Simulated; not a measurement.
Program: an electronic-structure code. Geometries: PBE0-D4/def2-TZVP. ΔE: electronic, gas phase. CBS: MP2 limit from def2 TZ/QZ plus the TZ coupled-cluster correction, frozen cores. This one scheme is used for every species. Each species was taken in one conformer, which may not be the lowest.

Consider the substitution at a C–O bond: `C=COCO` + `C=CCN[SiH3]` → `C=CCN([SiH3])C=C` + `OCO`.

```csv
level,ΔE (kcal/mol)
SCS-MP2/def2-QZVPP,-7.9
MP2/CBS(def2),-9.4
```

What does CCSD(T)/CBS give? (Estimate.)

Computed: -7.8 kcal/mol. The listed levels differ from it by -0.1, -1.6 kcal/mol.

Largest T1 diagnostic among the species: 0.012.

The D4 term adds −2.5 kcal/mol with B3LYP and −1.5 kcal/mol with PBE0; it sums over pairs of atoms, weighted by their polarisabilities, and B3LYP, whose exchange is more repulsive, gets the larger term. In def2-TZVPP, CCSD(T) changes the Hartree–Fock value by −4.5 kcal/mol (the triples alone add −0.6 kcal/mol) and MP2 changes it by −6.1 kcal/mol.

B3LYP here is the variant with VWN-RPA as its local correlation; programs differ in this.

CCSD(T)/CBS has its own doubt, a few kJ/mol and more with outer-core shells, so smaller differences from it don't rank the levels.

Wall-clock times of runs on species here (7 to 14 atoms): CCSD(T)/def2-QZVPP single point, 3.1 s on one NVIDIA H100 GPU, with 2 threads; PBE0-D4/def2-TZVP vibrational analysis, 4.2 min on 4 threads. The processor was AMD EPYC 7R13 (where recorded). Some hosts and some GPUs were shared, so the times are rough. The program was a development build.
